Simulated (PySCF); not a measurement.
A side-by-side comparison of computed properties.

First species: C₃H₁₃NSi₂.
SMILES with atom numbers: `[CH3:1][CH2:2][CH2:3][NH:4][SiH2:5][SiH3:6]` (hydrogens: H7, H8, H9 on C1; H10, H11 on C2; H12, H13 on C3; H14 on N4; H15, H16 on Si5; H17, H18, H19 on Si6)

Second species: C6H8NOP.
Atom-mapped SMILES: `[CH3:1][O:2]/[CH:3]=[P:4]\[n:5]1[cH:6][cH:7][cH:8][cH:9]1` (hydrogens: H10, H11, H12 on C1; H13 on C3; H14 on C6; H15 on C7; H16 on C8; H17 on C9)

Levels: PBE0/def2-SVPD for dipole moment, HOMO energy, LUMO energy, HOMO–LUMO gap, static isotropic polarisability and electronic spatial extent ⟨r²⟩ about the centre of nuclear charge; TDDFT PBE0/def2-SVPD for lowest singlet excitation; TDA PBE0/def2-SVPD for lowest triplet excitation (Tamm–Dancoff); GFN2-xTB for rotational constant A and rotational constant C. Geometries: GFN2-xTB. All species are isolated and taken at one optimised geometry, non-relativistic unless stated. Electronic properties by PySCF.

The conformers computed, where there is a choice (atom-mapped SMILES and torsion angles):
- `[CH3:1][CH2:2][CH2:3][NH:4][SiH2:5][SiH3:6]`: C1–C2–C3–N4 178°, C2–C3–N4–Si5 -143°, C3–N4–Si5–Si6 50°
- `[CH3:1][O:2]/[CH:3]=[P:4]\[n:5]1[cH:6][cH:7][cH:8][cH:9]1`: C1–O2–C3–P4 176°, C3–P4–N5–C6 19°

Values for the first species:

| Property | Result |
| --- | --- |
| Dipole moment | 1.31 D |
| HOMO energy | -6.64 eV |
| LUMO energy | -0.17 eV |
| HOMO–LUMO gap | 6.47 eV |
| Lowest singlet excitation | 5.14 eV |
| Lowest triplet excitation (Tamm–Dancoff) | 4.87 eV |
| Static isotropic polarisability | 103.0 au |
| Electronic spatial extent ⟨r²⟩ about the centre of nuclear charge | 1469 bohr² |
| Rotational constant A | 3.484 GHz |
| Rotational constant C | 0.826 GHz |

Q: Estimate the same properties for the second species, and the change in each.

A: 
```
                                                         property       first      second  second less first
                                                    dipole moment      1.31 D      3.26 D            +1.95 D
                                                      HOMO energy    -6.64 eV    -6.13 eV           +0.51 eV
                                                      LUMO energy    -0.17 eV    -1.19 eV           -1.02 eV
                                                    HOMO–LUMO gap     6.47 eV     4.94 eV           -1.53 eV
                                        lowest singlet excitation     5.14 eV     3.99 eV           -1.15 eV
                         lowest triplet excitation (Tamm–Dancoff)     4.87 eV     2.57 eV           -2.30 eV
                                  static isotropic polarisability    103.0 au    112.2 au            +9.2 au
electronic spatial extent ⟨r²⟩ about the centre of nuclear charge  1469 bohr²  1600 bohr²         +131 bohr²
                                            rotational constant A   3.484 GHz   2.965 GHz         -0.519 GHz
                                            rotational constant C   0.826 GHz   0.698 GHz         -0.128 GHz
```

On the first: The polarisability is 15.26 Å³ as a volume (1 au = 0.148185 Å³), or 1.56 au for each of the 66 electrons. The dipole matches unit charges of opposite sign 0.27 Å apart (1 e·Å = 4.8032 D).

On the second: A dipole of 3.26 D is allowed in C1, and pure rotational transitions are dipole-allowed. S1 lies 0.95 eV below the HOMO–LUMO gap; its leading configuration is HOMO−1→LUMO, weight 0.62, beside HOMO→LUMO, weight 0.37.

Time and hardware: of two timed runs behind this (TDDFT PBE0/def2-SVPD; inputs of 17 to 19 atoms), the shorter took 75 s of wall time and the longer 79 s, on one thread of Intel Xeon at 2.7 GHz (where recorded). Some hosts were shared with other jobs, which can slow a run.
